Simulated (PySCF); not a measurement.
Cl3Si, charge +1, singlet, geometry from GFN2-xTB (a state made from the parent by changing its charge), with bond 3-2 at 1.3 times its length; R2SCAN/3-21G (PySCF).

PySCF was given this input:
```python
from pyscf import gto, scf, dft

mol = gto.M(
    atom='''
Cl    1.88651495   -0.44902000   -0.02617605
Si   -0.00000000   -0.00000000   -0.00000000
Cl   -1.73216620   -1.83190670   -0.01477893
Cl   -0.55407941    1.85817901    0.03754447
''',
    basis='3-21g',
    charge=1,
    verbose=4,
)

mf = dft.RKS(mol)
mf.xc = 'r2scan'
mf.diis = False
mf.max_cycle = 100
mf.kernel()
mf.analyze()
```

What the program printed (banner, timings and long lists left out):

```
PySCF version 2.14.0

[INPUT] verbose = 4
[INPUT] num. atoms = 4
[INPUT] num. electrons = 64
[INPUT] charge = 1
[INPUT] spin (= nelec alpha-beta = 2S) = 0
[INPUT] symmetry False subgroup None
[INPUT] Mole.unit = angstrom
[INPUT] Symbol           X                Y                Z      unit          X                Y                Z       unit  Magmom
[...]
nuclear repulsion = 304.315767863002
number of shells = 28
number of NR pGTOs = 108
number of NR cGTOs = 52
basis = 3-21g
ecp = {}

******** <class 'pyscf.dft.rks.RKS'> ********
method = RKS
initial guess = minao
damping factor = 0
level_shift factor = 0
DIIS disabled
SCF conv_tol = 1e-09
SCF conv_tol_grad = None
SCF max_cycles = 100
direct_scf = True
direct_scf_tol = 1e-13
XC library pyscf.dft.libxc version 7.1.2
    S. Lehtola, C. Steigemann, M. J. T. Oliveira, and M. A. L. Marques,  SoftwareX 7, 1–5 (2018)
XC functionals = r2scan
    J. W. Furness, A. D. Kaplan, J. Ning, J. P. Perdew, and J. Sun,  J. Phys. Chem. Lett. 11, 8208–8215 (2020)
    J. W. Furness, A. D. Kaplan, J. Ning, J. P. Perdew, and J. Sun,  J. Phys. Chem. Lett. 11, 9248–9248 (2020)
    J. W. Furness, A. D. Kaplan, J. Ning, J. P. Perdew, and J. Sun,  J. Phys. Chem. Lett. 11, 8208–8215 (2020)
    J. W. Furness, A. D. Kaplan, J. Ning, J. P. Perdew, and J. Sun,  J. Phys. Chem. Lett. 11, 9248–9248 (2020)
radial grids:
    Treutler-Ahlrichs [JCP 102, 346 (1995); DOI:10.1063/1.469408] (M4) radial grids

becke partition: Becke, JCP 88, 2547 (1988); DOI:10.1063/1.454033
pruning grids: <function nwchem_prune>
grids dens level: 3
symmetrized grids: False
atomic radii adjust function: <function treutler_atomic_radii_adjust>
small_rho_cutoff = 0
Set gradient conv threshold to 3.16228e-05
Initial guess from minao.
tot grids = 75824
init E= -1661.13625075963
[...]
cycle= 1 E= -1661.19844168497  delta_E= -0.0622  |g|= 0.596  |ddm|= 2.16
[...]
cycle= 2 E= -1658.98371054882  delta_E= 2.21  |g|= 2.07  |ddm|= 3.92
[...]
cycle= 3 E= -1656.42720587034  delta_E= 2.56  |g|= 2.44  |ddm|= 11.2
[...]
cycle= 4 E= -1646.54762768938  delta_E= 9.88  |g|= 3.19  |ddm|= 13.1
[...]
cycle= 5 E= -1628.27660436444  delta_E= 18.3  |g|= 3.95  |ddm|= 39.7
[...]
cycle= 6 E= -1639.14429290957  delta_E= -10.9  |g|= 4.02  |ddm|= 40.6
[...]
cycle= 7 E= -1618.01763642952  delta_E= 21.1  |g|= 3.55  |ddm|= 43.6
[...]
cycle= 8 E= -1635.85354211231  delta_E= -17.8  |g|= 3.75  |ddm|= 45.7
[...]
cycle= 9 E= -1618.70401726007  delta_E= 17.1  |g|= 3.72  |ddm|= 44.7
[...]
[...]
[...]
cycle= 81 E= -1618.75887176834  delta_E= 17.1  |g|= 3.74  |ddm|= 44.4
[...]
cycle= 82 E= -1635.84606253285  delta_E= -17.1  |g|= 3.73  |ddm|= 44.4
[...]
cycle= 83 E= -1618.75887176833  delta_E= 17.1  |g|= 3.74  |ddm|= 44.4
[...]
cycle= 84 E= -1635.84606253285  delta_E= -17.1  |g|= 3.73  |ddm|= 44.4
[...]
cycle= 85 E= -1618.75887176834  delta_E= 17.1  |g|= 3.74  |ddm|= 44.4
[...]
cycle= 86 E= -1635.84606253285  delta_E= -17.1  |g|= 3.73  |ddm|= 44.4
[...]
cycle= 87 E= -1618.75887176834  delta_E= 17.1  |g|= 3.74  |ddm|= 44.4
[...]
cycle= 88 E= -1635.84606253285  delta_E= -17.1  |g|= 3.73  |ddm|= 44.4
[...]
cycle= 89 E= -1618.75887176834  delta_E= 17.1  |g|= 3.74  |ddm|= 44.4
[...]
cycle= 90 E= -1635.84606253285  delta_E= -17.1  |g|= 3.73  |ddm|= 44.4
[...]
cycle= 91 E= -1618.75887176834  delta_E= 17.1  |g|= 3.74  |ddm|= 44.4
[...]
cycle= 92 E= -1635.84606253285  delta_E= -17.1  |g|= 3.73  |ddm|= 44.4
[...]
cycle= 93 E= -1618.75887176834  delta_E= 17.1  |g|= 3.74  |ddm|= 44.4
[...]
cycle= 94 E= -1635.84606253285  delta_E= -17.1  |g|= 3.73  |ddm|= 44.4
[...]
cycle= 95 E= -1618.75887176833  delta_E= 17.1  |g|= 3.74  |ddm|= 44.4
[...]
cycle= 96 E= -1635.84606253285  delta_E= -17.1  |g|= 3.73  |ddm|= 44.4
[...]
cycle= 97 E= -1618.75887176833  delta_E= 17.1  |g|= 3.74  |ddm|= 44.4
[...]
cycle= 98 E= -1635.84606253285  delta_E= -17.1  |g|= 3.73  |ddm|= 44.4
[...]
cycle= 99 E= -1618.75887176834  delta_E= 17.1  |g|= 3.74  |ddm|= 44.4
[...]
cycle= 100 E= -1635.84606253285  delta_E= -17.1  |g|= 3.73  |ddm|= 44.4
SCF not converged.
SCF energy = -1635.84606253285
**** SCF Summaries ****
Total Energy =                       -1635.846062532852102
Nuclear Repulsion Energy =             304.315767863002009
One-electron Energy =                -2894.528344618419396
Two-electron Energy =                  954.366514222565229
Two-electron Coulomb Energy =         1061.311874107210542
DFT Exchange-Correlation Energy =     -106.945359884645271
HOMO-LUMO gap [eV] =                     1.320312298316189
**** MO energy ****
[...]
 ** Mulliken pop on meta-lowdin orthogonal AOs  **
 ** Mulliken pop  **
 ** Mulliken atomic charges  **
charge of    0Cl =     -3.40635
charge of    1Si =      0.84891
charge of    2Cl =      6.96326
charge of    3Cl =     -3.40582

WARN: System has nonzero charge 1; the dipole moment is origin-dependent.
Location of origin: [0. 0. 0.]

Dipole moment(X, Y, Z, Debye): -100.15641, -105.91645, -0.85432
```

Convergence was not reached.
